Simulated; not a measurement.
Relaxing a trial structure of CH5O2Sc

The starting geometry of this gas-phase triplet was optimised with GFN2-xTB.

```tsv
atom	x (Å)	y (Å)	z (Å)
C	0.7656	0.5119	-0.8102
O	-0.4774	-1.7988	-0.2767
O	-0.0096	0.6135	1.7638
Sc	-1.0937	-0.1640	0.4315
H	0.6085	1.2188	-1.6223
H	1.7720	0.1587	-0.6234
H	-2.8317	0.0197	0.6173
H	0.1822	-2.4110	-0.6067
H	0.8174	0.8598	2.1808
```

**Question.** Where would you expect an optimisation with PBE0-D4/def2-SVP to take it?

**Answer.** It rearranges, giving a structure with H6 bridging C1 and Sc4, given below by its coordinates. Distances that change by over a tenth: C1–Sc4 (2.34 → 2.74 Å), Sc4–H6 (3.07 → 2.58 Å). Contacts that open: Sc4–H7 (1.76 → 3.20 Å). Contacts that close: C1–H7 (3.90 → 1.09 Å).

The energy falls by 2.12 eV over 66 steps:

```json
{"step": "1", "E − E(last) (eV)": "2.118"}
{"step": "8", "E − E(last) (eV)": "1.678"}
{"step": "15", "E − E(last) (eV)": "0.614"}
{"step": "23", "E − E(last) (eV)": "0.027"}
{"step": "30", "E − E(last) (eV)": "0.016"}
{"step": "37", "E − E(last) (eV)": "0.006"}
{"step": "44", "E − E(last) (eV)": "0.001"}
{"step": "52", "E − E(last) (eV)": "0.000"}
{"step": "59", "E − E(last) (eV)": "0.000"}
{"step": "66", "E − E(last) (eV)": "0.000"}
```

Final geometry (Å):

```xyz
9

C    -0.2057    0.9029   -1.5530
O     0.0834   -1.8542    0.0387
O     0.1224    0.1488    2.7528
Sc    0.0307   -0.2149    0.9417
H     0.6939    1.5158   -1.6571
H    -0.1381   -0.1895   -1.6339
H    -1.1840    1.3911   -1.5430
H     0.1451   -2.8081    0.0018
H     0.1858    0.1167    3.7062
```

The end wasn't checked by frequencies. Open shells are spin-unrestricted. The triplet needn't be the ground state. Run with an electronic-structure code, 4.7 min on 2 threads of Intel(R) Xeon(R) Platinum 8488C (Sapphire Rapids), on a shared host.
